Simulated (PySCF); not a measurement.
# A survey of ³³S NMR shifts

[PySCF 2.14.0 with density-fitted response routines: geometry from GFN2-xTB; shielding tensors at PBE0/pcSseg-1 (GIAO); single conformer; non-relativistic; no solvent model; equivalent nuclei averaged]

Shieldings were converted by a linear fit to measured shifts: ³³S (scatter 33.3 ppm rms vs sulfate, solution or neat liquid). A few per cent of atoms miss by over 2 rms, more outside the fitted compound classes.

**Question.** Give the ³³S shifts of `CCS[C@@H]1C[Si@@H]1SC`, `CS[C@@H]1CC[Si@@H]1SC`, `C[Si@H](S)SC1(C)CC1`, `CCS[C@H]1C[SiH2]1`, `[SiH3]C[C@@H]1CCSSC1`.

**Answer.** 
```csv
compound,environment,δ (ppm)
[CH3:1][CH2:2][S:3][C@@H:4]1[CH2:5][Si@@H:6]1[S:7][CH3:8],S3: sulfide sulfur,-277
[CH3:1][CH2:2][S:3][C@@H:4]1[CH2:5][Si@@H:6]1[S:7][CH3:8],"S7: sulfur bonded to C, Si",-493
[CH3:1][S:2][C@@H:3]1[CH2:4][CH2:5][Si@@H:6]1[S:7][CH3:8],S2: sulfide sulfur,-319
[CH3:1][S:2][C@@H:3]1[CH2:4][CH2:5][Si@@H:6]1[S:7][CH3:8],"S7: sulfur bonded to C, Si",-488
[CH3:1][Si@H:2]([SH:3])[S:4][C:5]1([CH3:6])[CH2:7][CH2:8]1,"S4: sulfur bonded to C, Si",-348
[CH3:1][Si@H:2]([SH:3])[S:4][C:5]1([CH3:6])[CH2:7][CH2:8]1,"S3: sulfur bonded to Si, H",-546
CCS[C@H]1C[SiH2]1,sulfide sulfur,-278
[SiH3:1][CH2:2][C@@H:3]1[CH2:4][CH2:5][S:6][S:7][CH2:8]1,S7: disulfide sulfur,-253
[SiH3:1][CH2:2][C@@H:3]1[CH2:4][CH2:5][S:6][S:7][CH2:8]1,S6: disulfide sulfur,-261
```

**Question.** Order these by ³³S shift, lowest first.
A. [SiH3][SiH2]C[SiH2]S[SiH3]
B. C/C(=C\F)[SiH]1SC=CS1
C. [SiH3]C[C@@H]1CCS1

**Answer.** A (-613 ppm, sulfur bonded to 2 Si), B (-368 ppm, sulfur bonded to C, Si, in a 5-membered ring), C (-248 ppm, sulfide sulfur).

Run times: 8 timed runs behind this (PBE0/pcSseg-1 NMR shielding; inputs of 16 to 20 atoms) needed 25 to 86 s of wall time each (median 69 s), on one thread of various Arm Neoverse and Intel Xeon processors. The hosts were shared, so the times are rough.
